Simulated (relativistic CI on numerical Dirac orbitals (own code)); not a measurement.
Method of calculation: Dirac-Coulomb-Breit CI, separate exchange-only KLI orbitals for each configuration, model QED, unscaled Slater integrals (own radial code, finite nucleus).

Configurations in the expansion (outside the closed core 1s2): 2s2 2p6, 2s2 2p5 3s, 2s2 2p5 3p, 2s2 2p5 3d, 2s 2p6 3s, 2s2 2p5 4s, 2s 2p6 3p, 2s2 2p5 4p, 2s2 2p4 3s2, 2s2 2p5 4d, 2s2 2p5 4f, 2s 2p6 3d, 2s2 2p4 3s 3p, 2s2 2p5 5s, 2s2 2p4 3s 3d, 2s2 2p5 5p, 2s2 2p4 3p2, 2s2 2p5 5d, 2s2 2p5 5f, 2s2 2p5 5g, 2s2 2p4 3p 3d, 2s2 2p4 3d2, 2s 2p5 3s2, 2s 2p6 4s, 2s 2p6 4p, 2s 2p5 3s 3p, 2s 2p6 4d, 2s 2p6 4f, 2s 2p5 3s 3d, 2s 2p5 3p2, 2s 2p5 3p 3d, 2s 2p6 5s, 2s 2p6 5p, 2s 2p6 5d, 2s 2p6 5f, 2s 2p6 5g. Levels of other configurations are missing.

At this charge energies of transitions that change n are usually good to better than 1 %, and those within a shell (Δn = 0) to a few per cent.

Outline of the computed level scheme of Cn CIII. Lowest level of each configuration: 2s2 2p6 1S_0 at 0.0 eV; 2s2 2p5 3s 3P°_2 at 18229.7 eV; 2s2 2p5 3p 3D_2 at 18511.0 eV; 2s2 2p5 3d 3P°_0 at 21902.9 eV; 2s2 2p5 4s 3P°_2 at 27903.5 eV; 2s2 2p5 4p 3D_2 at 28015.3 eV; 2s2 2p5 4d 3P°_0 at 29390.3 eV; 2s2 2p5 4f 3G_4 at 29688.6 eV.

Some strong electric-dipole decays among the lowest 45 levels: 2s2 2p5 3d 1P°_1 → 2s2 2p6 1S_0 (1.6e+16 s⁻¹); 2s2 2p5 4d 1P°_1 → 2s2 2p6 1S_0 (5.3e+15 s⁻¹); 2s2 2p5 4f 3G_4 → 2s2 2p5 3d 3F°_3 (1.6e+15 s⁻¹); 2s2 2p5 4f 3G_5 → 2s2 2p5 3d 3F°_4 (1.6e+15 s⁻¹); 2s2 2p5 3s 1P°_1 → 2s2 2p6 1S_0 (1.4e+15 s⁻¹); 2s2 2p5 4f 3F_4 → 2s2 2p5 3d 3D°_3 (1.4e+15 s⁻¹); 2s2 2p5 4f 1F_3 → 2s2 2p5 3d 1D°_2 (1.3e+15 s⁻¹); 2s2 2p5 3d 3P°_1 → 2s2 2p6 1S_0 (1.3e+15 s⁻¹).

LS names give the leading component of a level, which can be under half, so a name can repeat, a term be missing and a line seem to break the LS rules.

Run time: the run behind this took 2.2 s (wall time) on one thread (processor not recorded).
